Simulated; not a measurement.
The seaborgium ion Sg2+, 104 electrons, occupied as [Rn] 5f14 6d1 7s2 7p1 (not the ground configuration). All-electron calculation, scalar-relativistic Kohn-Sham, r2SCAN, spin-unpolarised, spherical densities, finite nucleus; meta-GGA in the generalised Kohn-Sham scheme; Fermi nuclear charge, rms radius 5.97 fm (estimated from 0.836 A^(1/3) + 0.57 fm). Program: a radial shooting solver on a logarithmic mesh with Libxc functionals.

Unscreened Slater integrals over Kohn-Sham orbitals (eV).

\begin{tabular}{lr}
integral & value \\ \hline
F0(7p,7p) & 7.3020 \\
F2(7p,7p) & 4.0580 \\
F0(7p,6d) & 8.6149 \\
F2(7p,6d) & 3.3991 \\
G1(7p,6d) & 1.8452 \\
G3(7p,6d) & 1.4631 \\
F0(7p,7s) & 8.0863 \\
G1(7p,7s) & 4.5199 \\
F0(7p,5f) & 9.4320 \\
F2(7p,5f) & 1.5453 \\
G2(7p,5f) & 0.39111 \\
G4(7p,5f) & 0.35337 \\
F0(6d,6d) & 12.524 \\
F2(6d,6d) & 6.6681 \\
F4(6d,6d) & 4.4545 \\
F0(6d,7s) & 10.475 \\
G2(6d,7s) & 3.7770 \\
F0(6d,5f) & 15.636 \\
F2(6d,5f) & 4.7198 \\
F4(6d,5f) & 2.3830 \\
G1(6d,5f) & 1.9138 \\
G3(6d,5f) & 1.6149 \\
G5(6d,5f) & 1.2715 \\
F0(7s,7s) & 9.4178 \\
F0(7s,5f) & 11.931 \\
G3(7s,5f) & 0.59850 \\
F0(5f,5f) & 28.781 \\
F2(5f,5f) & 14.513 \\
F4(5f,5f) & 9.5905 \\
F6(5f,5f) & 7.0900 \\
\end{tabular}

Derived for the open shells (J is the average intra-shell exchange parameter used in DFT+U). 6d: Racah B = F2/49 - 5 F4/441 = 0.08558 eV, C = 35 F4/441 = 0.3535 eV, C/B = 4.13, F4/F2 = 0.668, J = (F2 + F4)/14 = 0.7945 eV. 7p: J = F2/5 = 0.8116 eV.

Run time: the calculation behind this needed 0.22 s of wall time on one thread (processor not recorded).
